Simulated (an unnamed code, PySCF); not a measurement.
System: trihydroxy(methyl)silane, CH6O3Si, charge 0, multiplicity 1. SMILES: C[Si](O)(O)O
Structure (B3LYP-D3(BJ)/def2-TZVP (unnamed code) minimum search):
```xyz
11

C      1.8066    -0.0799    -0.2468
Si    -0.0245    -0.0058     0.0132
O     -0.7691     1.0303    -1.0365
O     -0.7662    -1.4466    -0.2584
O     -0.2323     0.4273     1.5834
H      2.2786     0.8760    -0.0103
H      2.2529    -0.8393     0.3974
H      2.0414    -0.3297    -1.2828
H     -0.5156     1.9560    -1.0218
H     -1.3013    -1.5139    -1.0530
H     -1.1104     0.3239     1.9597
```

PBE beside other levels, property by property. Correlated levels leave the core frozen unless marked. Open shells are spin-unrestricted. No spin-orbit coupling. No relativistic terms. CBS marks a two-point X^-3 extrapolation of the correlation energy; Hartree-Fock from the larger set. [CCSD(T)-MP2]/basis is that difference in the basis named. Rows marked 298 K are enthalpies with B3LYP-D3(BJ) harmonic zero-point and thermal terms. Atomisation energies are electronic, to ground-state atoms; the column to compare with has the core term from cc-pwCVTZ added, other frozen-core levels have none. Vertical energies are electronic, to the SCF solution reached for that spin. Frequencies are from the unnamed code or PySCF. The coupled-cluster column (unnamed code) is a level with limits of its own: (a) RI-MP2/CBS(aug-cc-pV(T+d)Z,aug-cc-pV(Q+d)Z)+[CCSD(T)-MP2]/aug-cc-pV(T+d)Z; (b) RI-MP2/CBS(cc-pV(T+d)Z,cc-pV(Q+d)Z)+[CCSD(T)-MP2]/cc-pV(T+d)Z; (c) CCSD(T)/CBS(aug-cc-pV(T+d)Z,aug-cc-pV(Q+d)Z); (d) CCSD(T)/CBS(cc-pV(T+d)Z,cc-pV(Q+d)Z).

```
property                                                                        PBE/def2-TZVPD (unnamed code)  PBE0/def2-TZVPD (unnamed code)  CAM-B3LYP/def2-TZVPD (unnamed code)  B2PLYP-D3(BJ)/def2-TZVPD (unnamed code + dftd3)  coupled cluster
------------------------------------------------------------------------------  -----------------------  ------------------------  -----------------------------  -----------------------------------------  ---------------
C-H bond dissociation enthalpy, 298 K, to [CH2][Si](O)(O)O + H atom (kcal/mol)                     98.6                      98.3                          100.2                                       99.7        102.4 (b)
O-Si bond dissociation enthalpy, 298 K, to C[Si](O)O + [OH] (HO) (kcal/mol)                       128.7                     129.1                          132.4                                      133.1        138.3 (c)
vertical triplet-singlet gap (eV)                                                                  6.51                      7.33                           7.68                                       7.68         7.88 (a)
H-O bond dissociation enthalpy, 298 K, to C[Si]([O])(O)O + H atom (kcal/mol)                      114.8                     115.3                          117.8                                      118.0        122.3 (d)
atomisation energy (kcal/mol)                                                                    1062.1                    1041.5                         1055.2                                     1045.8       1067.3 (c)
C-Si bond dissociation enthalpy, 298 K, to O[Si](O)O + [CH3] (CH3) (kcal/mol)                      90.2                      92.2                           92.7                                       94.0         98.3 (a)
```

As the rows show:
- C-H bond dissociation enthalpy, 298 K, to [CH2][Si](O)(O)O + H atom: PBE lies 3.8 kcal/mol below coupled cluster.
- O-Si bond dissociation enthalpy, 298 K, to C[Si](O)O + [OH] (HO): PBE lies 9.6 kcal/mol below coupled cluster.
- vertical triplet-singlet gap: PBE lies 1.37 eV below coupled cluster.
- H-O bond dissociation enthalpy, 298 K, to C[Si]([O])(O)O + H atom: PBE lies 7.5 kcal/mol below coupled cluster.
- atomisation energy: PBE lies 5.2 kcal/mol below coupled cluster.
- C-Si bond dissociation enthalpy, 298 K, to O[Si](O)O + [CH3] (CH3): PBE lies 8.1 kcal/mol below coupled cluster.
